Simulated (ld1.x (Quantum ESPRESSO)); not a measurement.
**Logarithmic derivatives: arsenic, PAW**

```json
{
  "Element": "As",
  "Generator": "ld1.x (Quantum ESPRESSO) 7.5",
  "Type": "PAW",
  "Functional": "PBEsol",
  "Relativity": "scalar-relativistic",
  "Frozen core": "[Ne] 3s2",
  "Valence charge": "21",
  "Reference configuration": "3p6 3d10 4s2 4p3",
  "Partial waves": "4s (bound): rcut 1.50, rcutus 1.68 bohr; 4s channel at 3.5 Ry: rcut 1.50, rcutus 1.68 bohr; 3p (bound): rcut 0.90, rcutus 0.98 bohr; 4p (bound): rcut 0.90, rcutus 0.98 bohr; 3d (bound): rcut 0.84, rcutus 1.12 bohr; 3d channel at -0.8 Ry: rcut 0.84, rcutus 1.12 bohr",
  "Local potential": "all-electron potential smoothed inside 1.36 bohr (lloc = -2)",
  "Core correction": "Bessel-smoothed model core, default radius (core density twice the valence density)",
  "Augmentation charge": "BESSEL, radius 0.70 bohr"
}
```

The phase is arctan(r·u′/u) with u = r·R(r), unwrapped; energies in Ry, scanned from -12 to 5 Ry. A pole is an energy at which the radial function vanishes at the test radius. The pseudo phase is shifted by a multiple of π to meet the all-electron one at the reference energy, and phase errors are pseudo minus all-electron; the curves can meet again beyond the range given. Levels narrower than the energy grid can be missing from the lists of poles.

```json
{"channel": "s", "radius (bohr)": "1.84", "reference energy (Ry)": "-1.07", "poles, all-electron": "2.58", "poles, pseudo": "2.58", "unbroken range about the reference energy with phases within 0.05 rad": "the whole range", "phase error 1 Ry above the reference energy (rad)": "-0.000"}
{"channel": "p", "radius (bohr)": "1.84", "reference energy (Ry)": "-0.38", "poles, all-electron": "-9.78, 4.31", "poles, pseudo": "-9.78, 4.32", "unbroken range about the reference energy with phases within 0.05 rad": "the whole range", "phase error 1 Ry above the reference energy (rad)": "+0.000"}
{"channel": "d", "radius (bohr)": "1.84", "reference energy (Ry)": "-2.99", "poles, all-electron": "-2.87", "poles, pseudo": "-2.87", "unbroken range about the reference energy with phases within 0.05 rad": "the whole range", "phase error 1 Ry above the reference energy (rad)": "+0.000"}
```

Phases in the d channel:

```
E (Ry)  all-electron  pseudo
-12.00         1.413   1.413
-11.52         1.410   1.410
-11.04         1.406   1.407
-10.56         1.403   1.403
-10.08         1.399   1.399
 -9.60         1.394   1.394
 -9.12         1.389   1.389
 -8.64         1.384   1.384
 -8.16         1.379   1.379
 -7.68         1.372   1.372
 -7.20         1.365   1.365
 -6.72         1.357   1.357
 -6.24         1.348   1.348
 -5.76         1.338   1.338
 -5.28         1.325   1.325
 -4.80         1.308   1.308
 -4.32         1.284   1.284
 -3.84         1.242   1.242
 -3.36         1.096   1.096
 -2.88        -1.553  -1.553
 -2.40        -1.778  -1.778
 -1.92        -1.837  -1.837
 -1.44        -1.879  -1.879
 -0.96        -1.922  -1.922
 -0.48        -1.972  -1.972
  0.00        -2.036  -2.036
  0.48        -2.125  -2.125
  0.96        -2.260  -2.260
  1.44        -2.479  -2.479
  1.92        -2.851  -2.850
  2.40        -3.380  -3.378
  2.88        -3.857  -3.855
  3.36        -4.157  -4.155
  3.84        -4.335  -4.332
  4.32        -4.447  -4.445
  4.80        -4.524  -4.521
```

The calculation behind this took 2.1 s of wall time on one thread (processor not recorded).
